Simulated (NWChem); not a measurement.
```tsv
	SMILES	formula	geometry optimised at
A	F[SiH2][C@@H](O)[SiH3]	CH7FOSi2	PBE-D3(BJ)/def2-SVP
B	C#C/C=C(/Cl)Br	C4H2BrCl	PBE0/def2-SVP
C	O[SiH2]/C(F)=C\F	C2H4F2OSi	PBE0/def2-SVP
D	F/C(Br)=C\Cl	C2HBrClF	PBE-D3(BJ)/def2-SVP
```

### Question
Rank by solvation free energy in water, lowest first, as NWChem gives it at M06-2X/def2-SVP with SMD on gas-phase geometries. Flexible species stand in one conformer each, which need not be the lowest.

### Answer
A (-3.1 kcal/mol), C (-1.5 kcal/mol), B (-0.5 kcal/mol), D (0.7 kcal/mol)
